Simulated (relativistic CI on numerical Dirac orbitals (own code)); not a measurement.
**Line list: Forbidden lines, Rf10+**

Method of calculation: Dirac-Coulomb-Breit CI, KLI orbitals optimised for each configuration, a model potential for QED, unscaled Slater integrals (own radial code, finite nucleus).

Configuration list (outside the closed core [Xe] 4f14 5d10): 5f⁸6s²6p⁶, 5f⁹6s²6p⁵, 5f¹⁰6s6p⁵. Levels of other configurations are missing.

```
λ vac (Å)               Lower                Upper  Type   A (s⁻¹)        gf  Branching (%)
   2531.4   5f⁹6s²6p⁵ ⁷I9 [1]  5f⁹6s²6p⁵ ⁵L10 [27]    M1  5.22e+01  1.05e-06           93.1
   3042.8   5f⁹6s²6p⁵ ⁷I9 [1]   5f⁹6s²6p⁵ ³L9 [17]    M1  4.07e+02  1.07e-05           97.0
   4192.3   5f⁹6s²6p⁵ ⁵G6 [3]   5f⁹6s²6p⁵ ⁵I6 [24]    M1  4.96e+01  1.70e-06           24.5
   4265.3   5f⁹6s²6p⁵ ⁷G7 [4]   5f⁹6s²6p⁵ ⁵I6 [24]    M1  5.02e+01  1.78e-06           24.8
   4548.9   5f⁹6s²6p⁵ ⁵G6 [3]   5f⁹6s²6p⁵ ⁵F5 [23]    M1  1.42e+01  4.84e-07           18.9
   4627.0   5f⁹6s²6p⁵ ⁵I8 [2]   5f⁹6s²6p⁵ ⁷H7 [21]    M1  2.97e+02  1.43e-05           89.4
   4627.3   5f⁹6s²6p⁵ ⁷I9 [1]    5f⁹6s²6p⁵ ⁷I8 [7]    M1  4.18e+02  2.28e-05           99.2
   4762.5   5f⁹6s²6p⁵ ⁷G7 [4]   5f⁹6s²6p⁵ ⁷H7 [21]    M1  1.66e+01  8.46e-07            5.0
   5068.1   5f⁹6s²6p⁵ ⁵G6 [3]   5f⁹6s²6p⁵ ⁵G5 [20]    M1  2.75e+02  1.16e-05           96.0
   5246.2   5f⁹6s²6p⁵ ⁵G6 [5]   5f⁹6s²6p⁵ ⁵I6 [24]    M1  3.80e+01  2.04e-06           18.8
   5435.6   5f⁹6s²6p⁵ ⁷G7 [4]   5f⁹6s²6p⁵ ⁷G6 [16]    M1  1.91e+02  1.10e-05           87.8
   5515.3   5f⁹6s²6p⁵ ⁵F5 [6]   5f⁹6s²6p⁵ ⁵I6 [24]    M1  2.28e+01  1.35e-06           11.2
   5518.1   5f⁹6s²6p⁵ ⁵I8 [2]   5f⁹6s²6p⁵ ⁷G7 [14]    M1  4.71e+00  3.23e-07            4.1
   5581.8   5f⁹6s²6p⁵ ⁵G6 [3]   5f⁹6s²6p⁵ ⁷G7 [14]    M1  3.20e+01  2.24e-06           27.7
   5711.9   5f⁹6s²6p⁵ ⁷G7 [4]   5f⁹6s²6p⁵ ⁷G7 [14]    M1  5.67e+01  4.16e-06           49.2
   5769.0   5f⁹6s²6p⁵ ⁵G6 [3]   5f⁹6s²6p⁵ ⁵G6 [13]    M1  1.44e+00  9.33e-08           11.9
   5816.8   5f⁹6s²6p⁵ ⁵G6 [5]   5f⁹6s²6p⁵ ⁵F5 [23]    M1  5.55e+01  3.10e-06           73.9
   5908.0   5f⁹6s²6p⁵ ⁷G7 [4]   5f⁹6s²6p⁵ ⁵G6 [13]    M1  7.88e+00  5.36e-07           65.3
   6149.5   5f⁹6s²6p⁵ ⁵F5 [6]   5f⁹6s²6p⁵ ⁵F5 [23]    M1  2.59e+00  1.62e-07            3.5
   6350.7   5f⁹6s²6p⁵ ⁵F5 [6]   5f⁹6s²6p⁵ ⁷F4 [22]    M1  1.45e+01  7.89e-07           56.8
   6693.6   5f⁹6s²6p⁵ ⁵G6 [5]   5f⁹6s²6p⁵ ⁵G5 [20]    M1  6.43e+00  4.75e-07            2.2
   6814.4   5f⁹6s²6p⁵ ⁵G6 [3]   5f⁹6s²6p⁵ ⁵F5 [10]    M1  4.80e-01  3.67e-08            2.2
   7341.0   5f⁹6s²6p⁵ ⁷I8 [7]   5f⁹6s²6p⁵ ⁷H7 [21]    M1  1.09e+01  1.32e-06            3.3
   7341.9   5f⁹6s²6p⁵ ⁷I9 [1]    5f⁹6s²6p⁵ ⁵I8 [2]    M1  3.24e+00  4.44e-07           99.4
   7619.9   5f⁹6s²6p⁵ ⁵G6 [5]   5f⁹6s²6p⁵ ⁷G7 [14]    M1  4.03e+00  5.26e-07            3.5
   7643.4   5f⁹6s²6p⁵ ⁵F5 [6]   5f⁹6s²6p⁵ ⁷G6 [16]    M1  2.15e+01  2.45e-06            9.9
   7896.9   5f⁹6s²6p⁵ ⁵F5 [6]   5f⁹6s²6p⁵ ³F4 [15]    M1  7.39e+00  6.22e-07           96.1
   7916.5   5f⁹6s²6p⁵ ⁵I8 [2]    5f⁹6s²6p⁵ ⁵H7 [8]    M1  9.75e+00  1.37e-06           71.9
   7973.0   5f⁹6s²6p⁵ ⁵G6 [5]   5f⁹6s²6p⁵ ⁵G6 [13]    M1  1.30e+00  1.61e-07           10.8
   8048.2   5f⁹6s²6p⁵ ⁵G6 [3]    5f⁹6s²6p⁵ ⁵H7 [8]    M1  3.46e-01  5.04e-08            2.6
   8321.4   5f⁹6s²6p⁵ ⁷G7 [4]    5f⁹6s²6p⁵ ⁵H7 [8]    M1  4.27e-01  6.65e-08            3.1
   8611.6   5f⁹6s²6p⁵ ⁵F5 [6]   5f⁹6s²6p⁵ ⁵G6 [13]    M1  1.12e+00  1.63e-07            9.3
   8750.4   5f⁹6s²6p⁵ ⁵H7 [8]   5f⁹6s²6p⁵ ⁵I6 [24]    M1  4.11e+01  6.13e-06           20.3
   9869.7   5f⁹6s²6p⁵ ⁷I8 [7]   5f⁹6s²6p⁵ ⁷G7 [14]    M1  1.75e+01  3.83e-06           15.1
  10118.5   5f⁹6s²6p⁵ ⁵G6 [5]   5f⁹6s²6p⁵ ⁵F5 [10]    M1  1.98e+01  3.35e-06           91.0
  10805.9   5f⁹6s²6p⁵ ⁵F5 [6]   5f⁹6s²6p⁵ ⁵F4 [11]    M1  4.22e+00  6.64e-07           99.6
  11169.7   5f⁹6s²6p⁵ ⁵F5 [6]   5f⁹6s²6p⁵ ⁵F5 [10]    M1  1.48e+00  3.04e-07            6.8
  13100.6   5f⁹6s²6p⁵ ⁵G6 [5]    5f⁹6s²6p⁵ ⁵H7 [8]    M1  1.23e+00  4.75e-07            9.1
  14270.8  5f⁹6s²6p⁵ ⁵F4 [11]   5f⁹6s²6p⁵ ⁵F5 [23]    M1  2.10e+00  7.06e-07            2.8
  14720.0  5f⁹6s²6p⁵ ⁵F5 [10]   5f⁹6s²6p⁵ ⁷F4 [22]    M1  1.01e+01  2.94e-06           39.4
  15064.5  5f⁹6s²6p⁵ ³L9 [17]  5f⁹6s²6p⁵ ⁵L10 [27]    M1  3.86e+00  2.76e-06            6.9
  17002.3  5f⁹6s²6p⁵ ⁵F3 [18]   5f⁹6s²6p⁵ ⁷G2 [25]    M1  8.33e+00  1.80e-06           77.4
  21543.6   5f⁹6s²6p⁵ ⁷I8 [7]    5f⁹6s²6p⁵ ⁵H7 [8]    M1  1.53e+00  1.59e-06           11.3
  22810.7   5f⁹6s²6p⁵ ⁷G7 [4]    5f⁹6s²6p⁵ ⁵G6 [5]    M1  5.82e-01  5.90e-07           97.2
  23200.5  5f⁹6s²6p⁵ ⁵F4 [11]   5f⁹6s²6p⁵ ⁵F3 [18]    M1  1.34e+00  7.58e-07           88.0
```

Terms are leading LS components. Brackets give the number of a level in order of energy, since labels repeat. The list gives strong lines, with weight on those to low levels, among the lowest 200 of 2685 levels, so that lines to higher ones, which can be the strongest, are missing. Levels whose partners in the same complex of configurations lie outside the list can be far off, and so can their lines. Rates are taken at the computed energies, electric ones in the length gauge.

At this charge energies of transitions that change n are usually good to better than 1 %, and those within a shell (Δn = 0) to a few per cent. Terms inside the open d or f shell come out 10 to 20 % too wide with unscaled integrals. Levels and lines within the n = 5 or 6 shells can be off by up to 10 % or somewhat more, and those that change n by about 2 %, since core polarisation is missing. The computed lowest level isn't the tabulated ground level, which NIST ASD gives as 5f8 7F6.

LS names give the leading component of a level, which can be under half, so a name can repeat, a term be missing and a line seem to break the LS rules.

Cost: the run behind this took 2.1 s (wall time) on one thread (processor not recorded).
